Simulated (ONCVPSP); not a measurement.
## Ba (Z = 56): ONCV pseudisation with PBE, fully relativistic reference atom.

Ba, optimised norm-conserving Vanderbilt (ONCV), made with ONCVPSP 4.0.1 (PBE, fully relativistic). Core [Kr] 4d10 5s2, reference 5p6 (charge +2). Waves: s scattering state at 0.43 Ha: rc 2.10 bohr, ncon 3, nbas 6, qcut 3.5 1/bohr, 2 projectors, debl 3.1 Ha; 5p: rc 2.15 bohr, ncon 3, nbas 7, qcut 4.5 1/bohr, 2 projectors, debl 2 Ha; d scattering state at 0.09 Ha: rc 2.10 bohr, ncon 4, nbas 8, qcut 3.9 1/bohr, local. Local part: the d channel. Core correction: none.

Open shells are filled in proportion to 2j + 1.

Q: Is a potential produced?

A: No. ONCVPSP 4.0.1 stopped with "ERROR pspot: first pseudo wave function has node, program will stop": the optimised pseudo-wave of the first projector has a node, so the radial equation cannot be inverted for a potential. It happened in the s channel.

Time and hardware: the ONCVPSP run behind this lasted 0.67 s of wall time on one thread (processor not recorded).
